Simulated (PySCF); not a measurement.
# Electron correlation in P (phosphorus, neutral)

[Ne] 3s1 3p3 3d1, high-spin 6D determinant (an excited configuration). Calculation: PySCF 2.14, in dyall-acv3z (19s12p6d4f, 113 functions); scalar relativity by spin-free X2C-1e. Frozen: [Ne]; 5 electrons correlated; the 26 highest virtual orbitals of each spin left out.

```csv
level,correlation energy (mhartree)
CCSD,-39.87
(T),-0.69
CCSD(T),-40.56
```

Diagnostics: T1 = 0.0032, D1 = 0.0058, largest double amplitude 0.030.

Task: Is a single reference adequate?

Result: Yes: T1 lies below 0.03 and no double amplitude reaches 0.07.

Run time: the PySCF run behind this took 19 s (wall time) on one thread of Arm Neoverse V1. The host was shared, so the time is rough. Work shared with other runs, such as the integrals, isn't counted.
